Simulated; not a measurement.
Te+, 51 electrons, occupied as [Kr] 4d9 5s2 5p3 4f1 (not the ground configuration). Calculated with a radial shooting solver on a logarithmic mesh with Libxc functionals: scalar-relativistic Kohn-Sham, LDA (Slater exchange, Perdew-Wang correlation), spin-polarised, spherical densities, point nucleus; open shells are filled with parallel spins first (spin-orbit coupling, left out, can overturn this in heavy ions).

Normalised radial functions P(r) = r R(r), r in bohr:

r          4p down    4d up    6s up
0.0009677   0.0011   0.0000   0.0096
0.001564    0.0026   0.0000   0.0144
0.002527    0.0060   0.0000   0.0213
0.004084    0.0139   0.0001   0.0304
0.006601    0.0319   0.0005   0.0407
0.01067     0.0709   0.0021   0.0488
0.01738     0.1506   0.0077   0.0463
0.02808     0.2833   0.0264   0.0206
0.04539     0.4373   0.0823  -0.0328
0.07335     0.4482   0.2193  -0.0796
0.1185      0.0514   0.4542  -0.0371
0.1916     -0.6055   0.6126   0.0931
0.3096     -0.4886   0.2679   0.0733
0.5003      0.7386  -0.6252  -0.1490
0.8085      1.2482  -1.1251  -0.0639
1.307       0.5332  -0.7145   0.2724
2.129       0.0612  -0.1818   0.0709
3.44        0.0013  -0.0146  -0.4649
5.559       0.0000  -0.0002  -0.4447
8.984       0.0000  0.0000  -0.1121
14.52       0.0000  0.0000  -0.0046
23.46       0.0000  0.0000  0.0000

4p down: eigenvalue -135.38 eV, 2 radial nodes at r = 0.123, 0.384 bohr, <r> = 0.814 bohr, 90 % of the charge inside 1.19 bohr. 4d up: eigenvalue -63.300 eV, 1 radial node at r = 0.364 bohr, <r> = 0.950 bohr, 90 % of the charge inside 1.45 bohr. 6s up (empty): eigenvalue -7.733 eV, 5 radial nodes at r = 0.0346, 0.137, 0.366, 0.881, 2.26 bohr, <r> = 4.73 bohr, 90 % of the charge inside 6.80 bohr.

Timing: the calculation behind this took 0.27 s of wall time on one thread (processor not recorded).
